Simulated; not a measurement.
C₈H₁₄O₆V⁺, that is cis-V(MeOH)2(malonaldehydate)2 with one electron fewer. Charge 1, multiplicity 5. Geometry PBE-D4/def2-SVP, that of the neutral quartet; atoms count from 1.

Cartesian coordinates in Å:
```
V -0.175 0.037 -0.106
O -0.804 -2.009 -0.550
C 0.178 -3.036 -0.723
H -1.239 -1.820 -1.408
H -0.303 -3.989 -1.032
H 0.662 -3.181 0.262
H 0.953 -2.735 -1.459
O 1.327 -0.639 1.315
C 1.299 -0.079 2.639
H 2.190 -0.448 0.897
H 2.031 -0.597 3.294
H 0.272 -0.235 3.016
H 1.498 1.012 2.617
O -1.536 0.429 -1.504
C -2.774 0.708 -1.253
C -3.400 0.720 0.005
C -2.749 0.426 1.225
O -1.508 0.138 1.368
H -3.400 0.950 -2.143
H -4.471 0.970 0.041
H -3.361 0.449 2.157
O 1.291 -0.268 -1.445
C 2.194 0.596 -1.762
C 2.307 1.904 -1.250
C 1.420 2.472 -0.310
O 0.415 1.897 0.250
H 2.950 0.265 -2.513
H 3.127 2.534 -1.626
H 1.605 3.528 -0.003
```

Single mean-field runs in def2-TZVP are fitted with def2-universal-jkfit. At PBE0-D4/def2-TZVP a triplet of charge 1 lies 2.71 eV below the quintet, each at its own geometry.

(1) Estimate the Mulliken populations from the PBE0/def2-TZVP orbitals of the program.

(2) Where does the spin sit?

(3) And the Mayer bond orders between heavy atoms (over 0.3)?

## Answers

(1) 
```csv
atom,charge (e),spin (α − β),d electrons
V1,0.68,2.61,3.47
O2,-0.39,-0.02,–
C3,-0.23,0.00,–
H4,0.35,0.00,–
H5,0.17,0.00,–
H6,0.16,0.00,–
H7,0.17,0.00,–
O8,-0.40,-0.03,–
C9,-0.22,0.00,–
H10,0.36,0.00,–
H11,0.16,0.00,–
H12,0.16,0.00,–
H13,0.16,0.00,–
O14,-0.33,0.22,–
C15,0.12,0.22,–
C16,-0.02,0.64,–
C17,0.13,0.23,–
O18,-0.32,0.19,–
H19,0.18,-0.02,–
H20,0.21,-0.03,–
H21,0.17,-0.02,–
O22,-0.42,-0.04,–
C23,0.16,0.04,–
C24,-0.27,0.00,–
C25,0.18,0.04,–
O26,-0.39,-0.04,–
H27,0.15,0.00,–
H28,0.17,0.00,–
H29,0.16,0.00,–
```
Mulliken values depend strongly on the basis.

(2) Summed by element: V 2.61, O 0.28, C 1.17, H -0.07, of 4 unpaired in all. Largest on single atoms: V1 2.61, C16 0.64, C17 0.23.

(3) V1–O2 0.38 (2.19 Å); V1–O8 0.36 (2.18 Å); V1–O14 0.56 (1.99 Å); V1–O18 0.55 (1.99 Å); V1–O22 0.54 (2.01 Å); V1–O26 0.60 (1.98 Å); O2–C3 0.89 (1.43 Å); O8–C9 0.89 (1.44 Å); O14–C15 1.46 (1.29 Å); C15–C16 1.20 (1.41 Å); C16–C17 1.19 (1.41 Å); C17–O18 1.53 (1.28 Å); O22–C23 1.44 (1.29 Å); C23–C24 1.39 (1.41 Å); C24–C25 1.39 (1.41 Å); C25–O26 1.41 (1.29 Å).
